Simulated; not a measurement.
Consider the redistribution: `O[SiH](F)C[SiH3]` + `[OH][Mo]([Cl])([Cl])([Cl])([Cl])[Cl]` → `F[SiH](Cl)C[SiH3]` + `[OH][Mo]([OH])([Cl])([Cl])([Cl])[Cl]`.

Gas-phase electronic energies from the program, PBE0-D4/def2-TZVP geometries. CBS: MP2 limit from def2 TZ/QZ plus the TZ coupled-cluster correction, frozen cores. DFT in def2-TZVPP. B3LYP here is the variant with VWN-RPA as its local correlation; programs differ in this. def2 core potentials past Kr. For Mo outer-core shells are correlated without core-valence functions, which leaves a few kJ/mol of doubt a bond. Each species was taken in one conformer, which may not be the lowest.

`O[SiH](F)C[SiH3]`:

```xyz
12

O     0.954    1.019    2.338
Si   -0.074    0.249    1.330
F    -0.182   -1.293    1.748
C     0.455    0.293   -0.443
Si   -0.674   -0.605   -1.644
H     1.885    0.796    2.316
H    -1.391    0.875    1.558
H     0.524    1.344   -0.747
H     1.461   -0.134   -0.533
H    -0.255   -0.336   -3.045
H    -2.076   -0.138   -1.474
H    -0.626   -2.070   -1.403
```

`[OH][Mo]([Cl])([Cl])([Cl])([Cl])[Cl]`:

```xyz
8

O    -0.495    0.778   -1.295
Mo   -0.098   -0.096    0.265
Cl   -0.779   -2.118   -0.558
Cl    0.468    1.840    1.341
Cl    0.964   -1.225    1.922
Cl   -2.168    0.123    1.167
Cl    1.992   -0.239   -0.813
H     0.115    0.937   -2.027
```

`F[SiH](Cl)C[SiH3]`:

Cartesian coordinates in Å:
```
F -0.029 2.283 -0.370
Si 0.983 1.173 0.161
Cl 1.979 1.973 1.758
C 0.038 -0.328 0.659
Si -1.063 -1.060 -0.679
H 1.971 0.917 -0.906
H -0.574 -0.089 1.535
H 0.764 -1.088 0.971
H -2.185 -0.136 -0.982
H -0.272 -1.280 -1.919
H -1.612 -2.364 -0.226
```

`[OH][Mo]([OH])([Cl])([Cl])([Cl])[Cl]`:

```xyz
9

O    -0.440    1.266    1.170
Mo    0.085    0.156   -0.195
O    -1.302   -1.043   -0.008
Cl    1.372   -0.746    1.570
Cl    0.981   -1.590   -1.453
Cl   -1.117    1.319   -1.737
Cl    1.913    1.312   -0.918
H    -0.111    1.193    2.076
H    -1.380   -1.866   -0.505
```

Is it downhill or uphill in electronic energy at CCSD(T)/CBS, and by how much? (Best estimate.)

Computed: Nearly level: ΔE = +0.1 kJ/mol.

What do these levels give: PBE-D4, B3LYP-D4, PBE0, B3LYP, HF/def2-QZVPP, HF/CBS(def2)? (Estimate.)

The calculation gave: PBE-D4 1.8, B3LYP-D4 4.8, PBE0 -1.7, B3LYP 2.3, HF/def2-QZVPP -7.2, HF/CBS(def2) -6.8 kJ/mol.

Largest T1 diagnostic among the species: 0.028, so the coupled-cluster value is less sure than usual.

In def2-TZVPP, CCSD(T) changes the Hartree–Fock value by +8.9 kJ/mol (the triples alone add +5.7 kJ/mol) and MP2 changes it by +24.0 kJ/mol.

Wall-clock times of runs on species here (8 to 12 atoms): PBE0-D4/def2-TZVPP single point (4 runs), 4.2 to 14 s each on 2 to 4 threads, plus one NVIDIA H100 GPU for 2 of the runs; B3LYP-D4/def2-TZVPP single point (4 runs), 6.5 to 13 s each on 2 to 4 threads, plus one NVIDIA H100 GPU for 2 of the runs; PBE0-D4/def2-TZVP relaxation (4 runs), 55 to 86 s each on 2 to 4 threads, plus one NVIDIA H100 GPU for 2 of the runs; PBE0-D4/def2-TZVP vibrational analysis (2 runs), 1.8 to 2.3 min each on one NVIDIA H100 GPU, with 2 threads. They ran on AMD EPYC 7R13 or Arm Neoverse V1. The hosts and some GPUs were shared, so the times are rough. The program was a development build.
